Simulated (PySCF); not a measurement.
Rn (radon, neutral) across methods

[Rn], closed-shell 1S. All numbers are calculated (PySCF 2.14, scalar relativity by spin-free X2C-1e, in aug-cc-pVTZ-DK3).

```json
{"method": "UHF", "E (hartree)": "-23553.15525", "mean ε 5d (eV)": "-56.890", "mean ε 6s (eV)": "-29.107", "mean ε 6p (eV)": "-11.640", "Σ⟨r²⟩ (bohr²)": "76.21", "⟨S²⟩": "0.000"}
{"method": "PBE0", "E (hartree)": "-23559.59", "mean ε 5d (eV)": "-49.011", "mean ε 6s (eV)": "-23.784", "mean ε 6p (eV)": "-8.946", "Σ⟨r²⟩ (bohr²)": "75.82", "⟨S²⟩": "0.000"}
{"method": "BHandHLYP", "E (hartree)": "-23559.50", "mean ε 5d (eV)": "-51.793", "mean ε 6s (eV)": "-25.772", "mean ε 6p (eV)": "-9.976", "Σ⟨r²⟩ (bohr²)": "76.04", "⟨S²⟩": "0.000"}
{"method": "LDA", "E (hartree)": "-23545.95", "mean ε 5d (eV)": "-46.150", "mean ε 6s (eV)": "-21.936", "mean ε 6p (eV)": "-7.923", "Σ⟨r²⟩ (bohr²)": "76.04", "⟨S²⟩": "0.000"}
{"method": "PBE", "E (hartree)": "-23559.98", "mean ε 5d (eV)": "-46.021", "mean ε 6s (eV)": "-21.648", "mean ε 6p (eV)": "-7.741", "Σ⟨r²⟩ (bohr²)": "76.18", "⟨S²⟩": "0.000"}
{"method": "r2SCAN", "E (hartree)": "-23559.76", "mean ε 5d (eV)": "-47.114", "mean ε 6s (eV)": "-22.330", "mean ε 6p (eV)": "-8.074", "Σ⟨r²⟩ (bohr²)": "75.82", "⟨S²⟩": "0.000"}
```

(1) Estimate the same row for PBEsol.

Spin-orbit coupling, which splits the p, d and f shells strongly at this Z, is absent.

Answers

(1) E (hartree) = -23553.24; mean ε 5d (eV) = -45.996; mean ε 6s (eV) = -21.708; mean ε 6p (eV) = -7.767; Σ⟨r²⟩ (bohr²) = 75.99; ⟨S²⟩ = 0.000.
